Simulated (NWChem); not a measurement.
```json
[
 {"": "A", "SMILES": "[I][Pb][I]", "formula": "PbI2, singlet", "geometry optimised at": "PBE0/def2-SVP"},
 {"": "B", "SMILES": "[Cl][Pb][I]", "formula": "PbICl, singlet", "geometry optimised at": "PBE0/def2-SVP"},
 {"": "C", "SMILES": "[SH][Zn][SH]", "formula": "ZnH2S2", "geometry optimised at": "PBE0/def2-SVP"},
 {"": "D", "SMILES": "S[Se]S", "formula": "H2SeS2", "geometry optimised at": "PBE0/def2-SVP"}
]
```

### Question
Rank by static isotropic polarisability, lowest first, as NWChem gives it at B3LYP/def2-SVPD; def2 core potentials past Kr. Flexible species stand in one conformer each, which need not be the lowest.

### Answer
C (71.7 bohr³), D (76.0 bohr³), B (100.5 bohr³), A (128.1 bohr³)
